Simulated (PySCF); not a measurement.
Mo(N2)(CO)5, C5MoN2O5 (singlet state).
Bonds: Mo1–N2, Mo1–C4, Mo1–C6, Mo1–C8, Mo1–C10, Mo1–C12, N2–N3, C4–O5, C6–O7, C8–O9, C10–O11, C12–O13.

Computed with PBE0-D3(BJ)/def2-SVP geometry optimisation, gas phase, def2 core potentials past Kr (PySCF).

(1) How far are the bound atoms from Mo1?

(2) List the angles at Mo1.

(3) What is the shape at Mo1?

(4) What are the other bond lengths?

(5) Give some angles away from the centre.

Answers

(1) 6 atoms: C4 2.001 Å, C8 2.052 Å, C10 2.052 Å, C12 2.052 Å, C6 2.052 Å, N2 2.131 Å. The nearest atom not counted as bound is O5, at 3.15 Å.

(2) 
```tsv
angle	degrees	distance of the outer atoms (Å)
N2–Mo1–C4	179.9	4.13
C10–Mo1–C12	178.7	4.10
C6–Mo1–C8	178.5	4.10
N2–Mo1–C6	90.7	2.98
N2–Mo1–C8	90.7	2.98
N2–Mo1–C12	90.7	2.98
N2–Mo1–C10	90.6	2.97
C6–Mo1–C12	90.0	2.90
C6–Mo1–C10	90.0	2.90
C8–Mo1–C10	90.0	2.90
C8–Mo1–C12	89.9	2.90
C4–Mo1–C12	89.4	2.85
C4–Mo1–C10	89.3	2.85
C4–Mo1–C6	89.3	2.85
C4–Mo1–C8	89.2	2.85
```

(3) Octahedral: the three widest angles are 179.9°, 178.7° and 178.5°, the others run from 89.2° to 90.7°. The Mo–C distances aren't all alike: 2.001 to 2.052 Å.

(4) N2–N3 1.106 Å; C4–O5 1.146 Å; C6–O7 and 3 like bonds 1.142 Å.

(5) Mo1–N2–N3 179.8°, Mo1–C4–O5 179.9°, Mo1–C6–O7 178.5°, Mo1–C10–O11 178.5°.

Point group: C4v (tolerance 0.08 Å). Charge 0, singlet. No frequency check.

Time: 4.7 min wall; peak memory 0.96 GiB. Hardware: one thread, Arm Neoverse V1 (aarch64), no GPU, shared host with 32 logical CPUs at a one-minute load of 22. These figures are those of the optimisation.
